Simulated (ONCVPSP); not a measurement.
## dysprosium (Dy): ONCV pseudisation with PBEsol, scalar-relativistic reference atom.

ONCVPSP 4.0.1 input, shortened (lines: element, Z, core and valence counts, functional; n l f; lmax; l rc ep ncon nbas qcut; lloc lpopt rc5 dvloc0; l nproj debl; icmod fcfact rcfact), PBEsol, scalar-relativistic:

```
  Dy 66.00    8    6  -116133      upf
    1    0    2.00
    2    0    2.00
    2    1    6.00
    3    0    2.00
    3    1    6.00
    3    2   10.00
    4    0    2.00
    4    1    6.00
    4    2   10.00
    4    3   10.00
    5    0    2.00
    5    1    6.00
    6    0    1.50
    6    1    0.50
    3
    0    2.40    0.00    3    6    5.70
    1    2.40    0.00    4    7    5.80
    2    0.85    0.00    5   10   17.10
    3    1.20    0.00    4    9   13.30
    4    4    0.60    0.00
    0    2    2.70
    1    2    1.00
    2    2    3.20
    3    3    3.10
    3    3.50    1.20
```

Problem. Does the generator finish with these settings?

Solution. No. ONCVPSP 4.0.1 stopped with "sratom123: lschfb convergence ERROR n,l,iter= 4 3 4": the all-electron bound-state solver failed for one shell.

The ONCVPSP run behind this lasted 0.07 s of wall time on one thread (processor not recorded).
